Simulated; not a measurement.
Computed with an electronic-structure code on PBE0-D4/def2-TZVP structures; ΔE is electronic, products minus reactants. CBS: MP2 limit from def2 TZ/QZ plus the TZ coupled-cluster correction, frozen cores. This one scheme is used for every species. Each species was taken in one conformer, which may not be the lowest.

`FC(F)C(F)(C(F)F)C(F)(F)F` + H₂O → `OC(F)(C(F)F)C(F)F` + trifluoromethane  (formal hydrolysis of a C–C bond)

| species | CCSD(T)/CBS(def2) energy (Eh) |
| --- | --- |
| `FC(F)C(F)(C(F)F)C(F)(F)F` | -951.72690 |
| H₂O | -76.37941 |
| `OC(F)(C(F)F)C(F)F` | -690.08327 |
| `FC(F)F` | -338.02896 |

Q: Work out ΔE.

A: ΔE = (-690.08327) + (-338.02896) − (-951.72690) − (-76.37941) = -0.00592 Eh = -15.5 kJ/mol.

Largest T1 diagnostic among the species: 0.012.

Leaving LDA and LC-ωPBE aside and taking each functional with its dispersion term where it has one, the values, not all of them listed here, spread over 10.8 kJ/mol, from B2PLYP to B97M-V. LDA lies +10.3 kJ/mol from PBE without D4. In def2-TZVPP, CCSD(T) changes the Hartree–Fock value by +24.2 kJ/mol (the triples alone add +2.5 kJ/mol) and MP2 changes it by +25.1 kJ/mol.

Wall-clock times of runs on species here: PBE0-D4/def2-TZVP vibrational analysis (4 runs), 0.8 s to 2.5 min each. They ran on 2 to 5 threads of AMD EPYC 7R13 or Arm Neoverse V2 (where recorded), plus one NVIDIA H100 GPU for 2 of the runs. Some shared hosts and GPUs; development build.
